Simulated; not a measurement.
Results of a calculation; reference values are marked as such.
Task: Species: Ds4+. Configuration: [Rn] 5f13 6d6 7s1 (not the ground configuration). Level of theory: scalar-relativistic Kohn-Sham, r2SCAN, spin-polarised, spherical densities, finite nucleus; open shells are filled with parallel spins first (spin-orbit coupling, left out, can overturn this in heavy ions); meta-GGA in the generalised Kohn-Sham scheme; Fermi nuclear charge, rms radius 6.05 fm (estimated from 0.836 A^(1/3) + 0.57 fm) (a radial shooting solver on a logarithmic mesh with Libxc functionals). Some entries of the table are withheld. Estimate them.

orbital,occ.,eigenvalue (eV),r(max) (bohr)
1s up,1,-183160.5,0.005533
1s down,1,-183160.5,0.005533
2s up,1,-37039.40,0.03554
2s down,1,-37039.13,0.03554
2p up,3,-28204.24,0.03264
2p down,3,-28203.99,0.03264
3s up,1,-9933.940,0.1026
3s down,1,-9933.518,0.1026
3p up,3,-7565.025,0.1105
3p down,3,-7564.547,0.1105
3d up,5,-6065.498,0.09155
3d down,5,-6065.004,0.09155
4s up,1,-2853.828,0.2274
4s down,1,-2853.454,0.2274
4p up,3,-2085.131,0.2528
4p down,3,-2084.900,0.2528
4d up,5,-1511.735,0.2556
4d down,5,-1511.411,0.2556
4f up,7,-972.1270,0.2162
4f down,7,-971.6152,0.2162
5s up,1,-765.9480,0.4556
5s down,1,-764.5141,0.4555
5p up,3,-513.2843,0.5187
5p down,3,-511.6810,0.5186
5d up,5,-305.6081,0.5705
5d down,5,-303.9614,0.5704
6s up,1,-174.9719,0.9090
6s down,1,-172.7578,0.9070
5f up,7,-113.8835,0.6352
5f down,6,-112.0110,0.6350
6p up,3,(1),1.097
6p down,3,(2),1.090
6d up,5,-53.8165,(3)
7s up,1,-49.3221,1.961
6d down,1,-49.1296,(4)
7s down,0,-44.3940,1.989

Result: 
(1) 6p up eigenvalue (eV): -107.1335
(2) 6p down eigenvalue (eV): -103.6408
(3) 6d up r(max) (bohr): 1.396
(4) 6d down r(max) (bohr): 1.377

Time and hardware: the run behind this needed 0.49 s on one thread (processor not recorded).
